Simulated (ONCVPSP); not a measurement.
**Before and after: ONCV potential for Th**

| Property | Result |
| --- | --- |
| Element | Th (Z = 90) |
| Generator | ONCVPSP 4.0.1 |
| Type | optimised norm-conserving Vanderbilt (ONCV) |
| Functional | LDA (Perdew-Wang 92) |
| Relativity | fully relativistic |
| Frozen core | [Xe] 4f14 5d10 |
| Valence charge | 12 |
| Reference configuration | 6s2 6p6 6d2 7s1.5 7p0.5 |
| Partial waves | 6s+7s: rc 2.35 bohr, ncon 4, nbas 8, qcut 4.7 1/bohr, 2 projectors; 6p+7p: rc 2.55 bohr, ncon 4, nbas 7, qcut 5.1 1/bohr, 2 projectors; 6d: rc 3.70 bohr, ncon 3, nbas 7, qcut 4.2 1/bohr, 2 projectors, debl 3.2 Ha; f scattering state at 0.04 Ha: rc 3.60 bohr, ncon 4, nbas 9, qcut 3.6 1/bohr, 2 projectors, debl 1.6 Ha |
| Local potential | polynomial inside 2.25 bohr (lpopt 5, dvloc0 3 Ha) |
| Core correction | Teter function, fcfact 5.25, rcfact 1.2 |

Open shells are filled in proportion to 2j + 1.

In the f channel the program set the typed energies aside and used -0.155, 1.445 Ha (j = l + 1/2; the other j can differ).

Change: f: debl 0.8. In the f channel the program set the typed energies aside and used -0.155, 0.645 Ha (j = l + 1/2; the other j can differ).

Cutoffs: the cutoffs (Ha) at which the residual kinetic energy of the hardest occupied pseudo-wave falls to 1 and 0.1 mHa per electron; they do not see the model core or the augmentation charge, which bear on the density cutoff. Errors are all-electron minus pseudo energies relative to the spin-unpolarised reference configuration.

Question: What does the change do?

Answer: The potential gets neither clearly harder nor softer (8.8 Ha and 11 Ha → 8.8 Ha and 11 Ha); the errors of the 4 common tests hardly move; the range in which the f7/2 phases agree widens (upper end 0.0 → 1.6); the range in which the f5/2 phases agree widens (upper end 0.0 → 1.6); neither file shows a bound ghost.

```tsv
quantity	base	changed
cutoff, loose	8.8 Ha	8.8 Ha
cutoff, tight	11 Ha	11 Ha
bound ghosts	none	none
GHOST(+) flags under 300 eV	none	none
error for 6s2 6p6 6d2 7s2 7p0, meV [ΔE -1.60 eV]	-0.2	-0.2
error for 6s2 6p6 6d2 7s1 7p0, meV [ΔE 5.48 eV]	-0.4	-0.4
error for 6s2 6p6 6d2 7s0 7p0, meV [ΔE 17.95 eV]	-4.8	-4.8
error for 5f1 6s2 6p6 6d1 7s1 7p0, meV [ΔE 5.36 eV]	+746	+748
s: phases at 2.38 bohr within 0.05 rad from the reference energy up to (Ha; the scan ends near 5)	to the end of the scan	to the end of the scan
p3/2: phases at 2.59 bohr within 0.05 rad from the reference energy up to (Ha; the scan ends near 5)	4.9	4.9
p1/2: phases at 2.59 bohr within 0.05 rad from the reference energy up to (Ha; the scan ends near 5)	4.5	4.5
d5/2: phases at 3.75 bohr within 0.05 rad from the reference energy up to (Ha; the scan ends near 5)	to the end of the scan	to the end of the scan
d3/2: phases at 3.75 bohr within 0.05 rad from the reference energy up to (Ha; the scan ends near 5)	0.6	0.6
f7/2: phases at 3.64 bohr within 0.05 rad from the reference energy up to (Ha; the scan ends near 5)	0.0	1.6
f5/2: phases at 3.64 bohr within 0.05 rad from the reference energy up to (Ha; the scan ends near 5)	0.0	1.6
rms error of d²Exc/dni dnj with the model core, mHa	3.21	3.21
```

Base: The cutoffs count occupied waves only; projector 2 of the f channel, the hardest unoccupied one, needs 34 Ha at the loose tolerance. These tests converged, but a pseudo level misses the all-electron one widely, so the file describes the atom poorly there or has found another state: 5f1 6s2 6p6 6d1 7s1 7p0: 5f by 1.6 eV. Changed file: The cutoffs count occupied waves only; projector 2 of the f channel, the hardest unoccupied one, needs 30 Ha at the loose tolerance. These tests converged, but a pseudo level misses the all-electron one widely, so the file describes the atom poorly there or has found another state: 5f1 6s2 6p6 6d1 7s1 7p0: 5f by 1.6 eV.

Time and hardware: the ONCVPSP run behind this needed 13 s of wall time on one thread (processor not recorded).
